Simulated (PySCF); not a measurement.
Core-level binding energies of `C1C[S][GeH2][S]1`

Species: C2H6GeS2.
Atom-mapped SMILES: `[CH2:1]1[CH2:2][S:3][GeH2:4][S:5]1`

Cartesian coordinates in Å at the PBE0-D3(BJ)/def2-SVP level; atoms count from 1:
```
atom  x, y, z in Å
C1    -0.8462   -0.9648   -0.1334
C2    -1.1610    0.4139    0.4115
S3     0.2798    1.1914    1.2285
Ge4    1.7800    0.4912   -0.2621
S5     0.4862   -0.9314   -1.3867
H6    -0.5805   -1.6555    0.6813
H7    -1.7251   -1.3727   -0.6576
H8    -1.9319    0.3419    1.1952
H9    -1.5397    1.0713   -0.3856
H10    2.9612   -0.1616    0.4784
H11    2.2881    1.5816   -1.2215
```

Computed with delta-SCF UKS SCAN, pcX-2 on the ionised atom, pcseg-1 elsewhere, spin-free X2C (PySCF 2.14.0). Vertical ΔSCF values, vacuum level as zero.

What binding energy does each computed site have?

```csv
atom(s),environment,level,binding energy (eV),count
S3/S5,sulfur bonded to C and Ge,S 1s,2476.63,2
C1/C2,sp3 carbon bound to sulfur,C 1s,291.61,2
```

Which photon wavelength matches the S 1s of S3/S5 threshold?

λ = hc/E = 12398.42 eV Å / 2476.63 eV = 5.006 Å.

Which effective nuclear charge Zeff reproduces each element's mean 1s value in the hydrogen-like formula E = 13.606 eV × Zeff²?

C (Z = 6): mean 291.6 eV, Zeff = 4.63, Z − Zeff = 1.37; S (Z = 16): mean 2476.6 eV, Zeff = 13.49, Z − Zeff = 2.51. Means run over the listed sites, weighted by atom count.

Topologically equivalent atoms share the value of their first member; where this conformer doesn't relate them by symmetry, their own values could differ. Not every level is listed. No level of germanium is listed. One conformer (not necessarily the lowest) at the PBE0-D3(BJ)/def2-SVP geometry, without solvent, vibrations or thermal averaging.

The PySCF run behind this (11 atoms in its input) took 22 s of wall time on one thread (processor not recorded).
